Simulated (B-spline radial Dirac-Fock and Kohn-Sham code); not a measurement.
**Scattering functions of No⁶⁹⁺**

System: nobelium as No⁶⁹⁺ in the configuration [Ar] 3d10 4s2 4p3.

Level of theory: Dirac-Fock densities; an atomic code on a B-spline grid. f₀ is the Fourier transform of the spherical electron density, S the Waller-Hartree incoherent function, and s = sin θ/λ.

```csv
s (Å⁻¹),f₀,S
0,33.000,0.000
0.05,32.987,0.014
0.1,32.949,0.054
0.15,32.885,0.121
0.2,32.795,0.214
0.25,32.681,0.332
0.3,32.543,0.475
0.35,32.381,0.641
0.4,32.195,0.829
0.45,31.988,1.037
0.5,31.759,1.265
0.6,31.241,1.770
0.7,30.649,2.333
0.8,29.993,2.938
0.9,29.283,3.575
1,28.528,4.230
1.1,27.738,4.894
1.2,26.922,5.560
1.4,25.252,6.867
1.6,23.580,8.120
1.8,21.956,9.304
2,20.415,10.415
2.5,17.016,12.902
3,14.258,15.033
3.5,12.014,16.888
4,10.174,18.535
5,7.523,21.360
6,5.996,23.635
```

f₀ starts at the number of electrons, 33, and has fallen to half at s ≈ 2.59 Å⁻¹. The sum of ⟨r²⟩ over the electrons is 0.6986 bohr².

Values without a named source are computed, but for edge energies of neutral atoms, which are taken from tables.
